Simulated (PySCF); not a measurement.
Input for PySCF: R-BP86/LANL2DZ on GaH5O (SMILES O.[GaH3]), a point of a bond scan (R = 1.889 Å).

```python
from pyscf import gto, scf, dft, mp
from pyscf.data.elements import chemcore

mol = gto.M(
    atom='''
    Ga   -0.45035278    0.23176608   -0.07145604
    H    -0.69518625    0.80435712    1.71213556
    H     0.14123042    1.26273649   -1.11585189
    H    -1.22397120   -1.02507863   -0.61947991
    O     1.46732448   -0.83528233    0.30113237
    H     2.14119753   -0.23298389    0.63996426
    H     1.81826432   -1.21608917   -0.51342440
    ''',
    basis='lanl2dz',
    ecp={'Ga': 'lanl2dz'},
    charge=0, spin=0, verbose=3, max_memory=1800)
mf = dft.RKS(mol, xc='b88,p86')
mf.conv_tol = 1e-8
mf.max_cycle = 100
mf.kernel()
if not mf.converged:
    mf = mf.newton().run(mf.mo_coeff, mf.mo_occ)
```

The log:

```
converged SCF energy = -80.2661031694771
```

The run converged.

Cost: roughly 1.7 core-seconds.
